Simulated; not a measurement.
Reactions of CH$_{6}$B$_{2}$O, SMILES `BB(C)O`.

Program: an electronic-structure code. Geometries: PBE0-D4/def2-TZVP. ΔE: electronic, gas phase. CCSD(T)/CBS is the MP2 limit (def2-TZVPP, def2-QZVPP) plus CCSD(T) − MP2 in def2-TZVPP, frozen cores. This one scheme is used for every species, atoms too. No spin–orbit coupling; open shells (•) take unrestricted orbitals. Spin–orbit coupling would lower the free atoms: a little for B, C, O. For Br, Ge outer-core shells are correlated without core-valence functions, so the limit isn't a true one: a few kJ/mol of doubt a bond, and 10 to 20 or more in all where bonds break to atoms. Scalar relativity is left out up to krypton. One conformer a species, not always the lowest.

| reaction | CCSD(T)/CBS(def2) (kcal/mol) |
| --- | --- |
| `BB(C)O` + `OCF` → `CB(O)OCF` + BH₃ | -36.7 |
| `BB(C)O` + `[OH][GeH2][F]` → `B[O][GeH2][F]` + `CBO` | -40.7 |
| `BB(C)O` + HBr → `BB(O)Br` + CH₄ | -24.9 |
| `BB(C)O` + H₂ → `BBC` + H₂O | ? |
| `BB(C)O` + H–F → `BB(C)F` + H₂O | -2.3 |
| `BB(C)O` → `CBBO` | ? |
| `BB(C)O` + H₂ → `BBO` + CH₄ | -5.3 |
| `BB(C)O` + `OC[SiH2]Cl` → `BOC[SiH2]Cl` + `CBO` | -43.0 |
| `BB(C)O` → 2 B• + C• + 6 H• + O• | ? |
| `BB(C)O` + H₂S → `BB(O)S` + CH₄ | -18.1 |

Problem. Fill in the missing values. (Estimate.)

Solution. The calculation gave: `BB(C)O` + H₂ → `BBC` + H₂O: +24.5 kcal/mol; `BB(C)O` → `CBBO`: +0.6 kcal/mol; `BB(C)O` → 2 B• + C• + 6 H• + O•: +901.9 kcal/mol.

Largest T1 diagnostic: 0.014, for B•.

Wall times of runs on species here (2 to 12 atoms): PBE0-D4/def2-TZVPP single point (21 runs), 0.05 to 4 s each; PBE0-D4/def2-TZVP vibrational analysis (20 runs), 0.15 s to 3.7 min each. They ran on 2 to 4 threads of various AMD EPYC, Arm Neoverse and Intel Xeon processors (where recorded). Some hosts were shared with other jobs. The program was a development build.
